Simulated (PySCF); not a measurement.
# From computed data to an observable: oscillator strength and radiative lifetime

Ga2(mu-NH2)2(Cl)4 (Cl₄Ga₂H₄N₂), SMILES [NH2][Ga]([Cl])[Cl].[NH2][Ga]([Cl])[Cl] (of the two monomers; the molecule is their bridged dimer), neutral, multiplicity 1.

Geometry optimised at B3LYP-D3(BJ)/def2-SVP. The isomer is the one that the SMILES or the coordinates give; other isomers of the formula were not compared. One conformer was computed; it need not be the lowest.

TDA-LC-ωPBE/def2-SVPD (PySCF) puts the first singlet state with f over 0.02 at 7.71 eV (vertical), with the transition dipole (0.000, -0.802, 0.000) in atomic units.

Problem. Find the oscillator strength, the wavelength and the radiative lifetime that this transition would have in vacuum if emission retraced absorption.

Solution. 
|μ|² = 0.6432 au, so |μ| = 2.04 D. ΔE = 7.71/27.211 = 0.2833 hartree. f = (2/3) ΔE |μ|² = 0.121 (the program prints 0.121).
λ = 1239.84/7.71 = 161 nm; ν = 62185 cm⁻¹.
Einstein's coefficient A = 0.6670 ν² f s⁻¹ (ν in cm⁻¹) = 3.1e8 s⁻¹, so τ = 1/A = 3.2 ns. This state is S3; the lower singlets have f = 0.000, 0.000. The figure is the radiative limit of this one transition; relaxation, internal conversion, crossing to triplets and a medium change what is measured.
